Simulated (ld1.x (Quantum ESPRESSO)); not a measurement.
**polonium (Po), TM: configuration errors across variants**

Po (Z = 84), norm-conserving Troullier–Martins (Kleinman–Bylander form), made with ld1.x (Quantum ESPRESSO) 7.5 (LDA (PZ), scalar-relativistic). Core [Xe] 4f14 5d10, reference 6s1.75 6p4.25. Waves: 6s (bound): rc 1.80 bohr; 6d channel at 0.35 Ry: rc 1.85 bohr; 6p (bound): rc 2.40 bohr. Local part: the p channel. Core correction: none.

All-electron excitation energies from the reference (eV): (1) 6s2 6p4 -2.856; (2) 6s2 6p3 6.576; (3) 6s2 6p2 23.861; (4) 6s2 6p0 84.751; (5) 6s1 6p5 8.705; (6) 6s1 6p4 18.820; (7) 6s2 6p1 49.735; (8) 6s1.75 6p4.25 spin -0.439; (9) 6s2 6p4 spin -3.299.

Spin tests fill each open shell by Hund’s rule, majority spin first.

4 further variants failed, have other tests or another functional or relativity, and are left out.

A true bound ghost makes a file unfit for plane-wave use even where its test errors are small: the radial tests pick states by their node count and pass the ghost by.

Errors AE − PS in meV (a dash: test not solved or not reliable):

```csv
change,(1),(2),(3),(4),(5),(6),(7),(8),(9),bound ghosts
base,+1.2,+3.3,+21,+232,+6.0,+5.0,+78,+120,+88,d
core correction a·sin(br)/r model core inside 1.18 bohr,-0.9,-6.7,-39,-364,-14,-33,-136,+1.0,-0.6,d
wave 6s (bound): rc 1.80 bohr becomes 6s (bound): rc 1.84 bohr,+1.3,+3.3,+21,+231,+6.1,+5.1,+78,+120,+88,d
wave 6p (bound): rc 2.40 bohr becomes 6p (bound): rc 1.66 bohr,+3.2,+8.4,+38,+209,+26,+38,+99,+118,+91,"s, d"
wave 6d channel at 0.35 Ry: rc 1.85 bohr becomes 6d channel at 0.35 Ry: rc 1.98 bohr,+1.2,+3.3,+21,+232,+6.0,+5.0,+78,+120,+88,d
wave 6d channel at 0.35 Ry: rc 1.85 bohr becomes 6d channel at 2.65 Ry: rc 1.85 bohr,+1.2,+3.3,+21,+232,+6.0,+5.0,+78,+120,+88,d
local potential the s channel,+1.2,+3.3,+21,+225,+6.0,+4.9,+76,+120,+88,d
wave 6d channel at 0.35 Ry: rc 1.85 bohr becomes 6d channel at 0.35 Ry: rc 1.28 bohr,+1.2,+3.3,+21,+232,+6.0,+5.0,+78,+120,+88,d
```

**Question.** Give the same row for: all radii scaled by about 1.38 (s 2.48, p 3.32, d 2.56 bohr).

**Answer.** +1.4, +5.5, +30, +141, +7.1, +22, +73, +116, +83; bound ghosts: none.

Time and hardware: 9 timed runs behind this needed 2.2 to 2.4 s of wall time each (median 2.4 s), on one thread (processor not recorded).
